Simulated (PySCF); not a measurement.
Excitations are Tamm–Dancoff values on a coarser integration grid. The basis has no diffuse functions, so Rydberg states are missing or too high.

Z-matrix (Å, degrees):
```
C
H 1 1.0919
N 1 1.4336 2 116.99
H 3 1.0129 1 110.16 2 -68.19
C 3 1.4560 4 110.43 1 -126.30
H 5 1.0908 3 109.58 4 -53.78
H 5 1.0915 6 107.99 3 118.91
H 5 1.1013 6 108.37 7 116.30
C 1 1.4984 2 116.48 3 -146.91
H 9 1.0812 1 116.61 2 146.49
H 9 1.0814 10 115.17 1 145.22
C 1 1.5021 2 115.80 3 145.05
H 12 1.0812 1 116.47 2 -145.44
H 12 1.0814 13 115.26 1 -145.48
```
Charge 0, spin multiplicity 1.

Give the T1 excitation (TDA), dipole moment, S1 oscillator strength, HOMO–LUMO gap and total energy at the level M06-2X/def2-TZVP // B3LYP-D3(BJ)/def2-TZVP run with PySCF.


```
Property                       Value
----------------------  ------------
T1 excitation (TDA)          6.45 eV
dipole moment                 0.97 D
S1 oscillator strength         0.007
HOMO–LUMO gap                9.90 eV
total energy            -212.5288 Ha
```
